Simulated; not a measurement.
Reactions of `CN[SiH](N)F`.

Isolated molecules relaxed with PBE0-D4/def2-TZVP; ΔE leaves out vibrations. CCSD(T)/CBS adds triple-zeta CCSD(T) − MP2 to the extrapolated MP2 energy (def2 sets, frozen cores). This one scheme is used for every species. DFT in def2-TZVPP. One conformer a species, not always the lowest.

```csv
reaction,MP2/CBS(def2) (kJ/mol),B2PLYP (kJ/mol),CCSD/CBS(def2) (kJ/mol),r2SCAN-D4 (kJ/mol),CCSD(T)/CBS(def2) (kJ/mol)
`CN[SiH](N)F` + `CCCCCl` → `CC(C)CCCl` + `N[SiH](N)F`,-52,-40,-45,-44,-47
`CN[SiH](N)F` → `N[SiH2]F` + `C=N`,211,187,199,206,198
`CN[SiH](N)F` + CH₄ → `CN[SiH](C)N` + H–F,166,178,170,174,167
`CN[SiH](N)F` + CH₃OH → `CN[SiH](F)OC` + NH₃,-45,-44,-45,-46,-45
```

Largest T1 diagnostic: 0.012, for `C=N`.

Wall-clock times of runs on species here: PBE0-D4/def2-TZVP vibrational analysis (9 runs), 1.2 s to 2 min each. They ran on 2 to 4 threads of AMD EPYC 7R13 or Intel Xeon 6975P-C (where recorded). Some shared hosts; development build.
